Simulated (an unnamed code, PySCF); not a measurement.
C₃H₉In, SMILES [InH2][CH2]CC. Atoms are numbered in the order given.

```xyz
13

In     0.0275    -1.0686     0.0000
H     -1.1361    -2.3624     0.0000
H      1.7264    -1.4498     0.0000
C     -0.6263     1.0074     0.0000
C      0.4834     2.0538     0.0000
C     -0.0383     3.4849     0.0000
H     -1.2863     1.1348    -0.8772
H     -1.2863     1.1348     0.8772
H      1.1389     1.9069    -0.8764
H      1.1389     1.9069     0.8764
H     -0.6623     3.6797     0.8874
H      0.7822     4.2198     0.0000
H     -0.6623     3.6797    -0.8874
```

Coordinates come from a PBE0-D3(BJ)/def2-SVP optimisation. The structure was generated by enumeration; whether it is a known compound was not checked. The def2 effective core potentials stand for the cores of In; spin–orbit coupling is left out. The values are those of a single conformer.

Two levels are set side by side: PBE-D3(BJ)/def2-SVP (unnamed code) and PBE0-D3(BJ)/def2-SVP (unnamed code). Each level has its own optimised geometry; the coordinates shown are those of the second. Frequencies come from the Hessian of PySCF at each geometry. Differences are taken from unrounded values.

```json
[
 {"quantity": "mean bond length (Å)", "PBE0-D3(BJ)": "1.369", "PBE-D3(BJ)": "1.380", "PBE-D3(BJ) minus PBE0-D3(BJ)": "0.010"},
 {"quantity": "bond In1–C4 (Å)", "PBE0-D3(BJ)": "2.176", "PBE-D3(BJ)": "2.196", "PBE-D3(BJ) minus PBE0-D3(BJ)": "0.019"},
 {"quantity": "bond C4–C5 (Å)", "PBE0-D3(BJ)": "1.525", "PBE-D3(BJ)": "1.533", "PBE-D3(BJ) minus PBE0-D3(BJ)": "0.007"},
 {"quantity": "bond C5–C6 (Å)", "PBE0-D3(BJ)": "1.523", "PBE-D3(BJ)": "1.533", "PBE-D3(BJ) minus PBE0-D3(BJ)": "0.009"},
 {"quantity": "bond In1–H2 (Å)", "PBE0-D3(BJ)": "1.740", "PBE-D3(BJ)": "1.755", "PBE-D3(BJ) minus PBE0-D3(BJ)": "0.015"},
 {"quantity": "bond In1–H3 (Å)", "PBE0-D3(BJ)": "1.741", "PBE-D3(BJ)": "1.756", "PBE-D3(BJ) minus PBE0-D3(BJ)": "0.015"},
 {"quantity": "bond C4–H7 (Å)", "PBE0-D3(BJ)": "1.105", "PBE-D3(BJ)": "1.113", "PBE-D3(BJ) minus PBE0-D3(BJ)": "0.008"},
 {"quantity": "bond C4–H8 (Å)", "PBE0-D3(BJ)": "1.105", "PBE-D3(BJ)": "1.113", "PBE-D3(BJ) minus PBE0-D3(BJ)": "0.008"},
 {"quantity": "bond C5–H9 (Å)", "PBE0-D3(BJ)": "1.104", "PBE-D3(BJ)": "1.113", "PBE-D3(BJ) minus PBE0-D3(BJ)": "0.008"},
 {"quantity": "bond C5–H10 (Å)", "PBE0-D3(BJ)": "1.104", "PBE-D3(BJ)": "1.113", "PBE-D3(BJ) minus PBE0-D3(BJ)": "0.008"},
 {"quantity": "bond C6–H11 (Å)", "PBE0-D3(BJ)": "1.102", "PBE-D3(BJ)": "1.110", "PBE-D3(BJ) minus PBE0-D3(BJ)": "0.008"},
 {"quantity": "bond C6–H12 (Å)", "PBE0-D3(BJ)": "1.102", "PBE-D3(BJ)": "1.110", "PBE-D3(BJ) minus PBE0-D3(BJ)": "0.008"},
 {"quantity": "bond C6–H13 (Å)", "PBE0-D3(BJ)": "1.102", "PBE-D3(BJ)": "1.110", "PBE-D3(BJ) minus PBE0-D3(BJ)": "0.008"},
 {"quantity": "highest harmonic wavenumber (cm⁻¹)", "PBE0-D3(BJ)": "3140", "PBE-D3(BJ)": "3050", "PBE-D3(BJ) minus PBE0-D3(BJ)": "-91"},
 {"quantity": "mean harmonic wavenumber (cm⁻¹)", "PBE0-D3(BJ)": "1384", "PBE-D3(BJ)": "1339", "PBE-D3(BJ) minus PBE0-D3(BJ)": "-46"},
 {"quantity": "zero-point energy (kcal/mol)", "PBE0-D3(BJ)": "65.31", "PBE-D3(BJ)": "63.16", "PBE-D3(BJ) minus PBE0-D3(BJ)": "-2.15"}
]
```

GGA bonds tend to be longer and softer than those of functionals with exact exchange. Differences between two approximate levels are no errors against the true value.
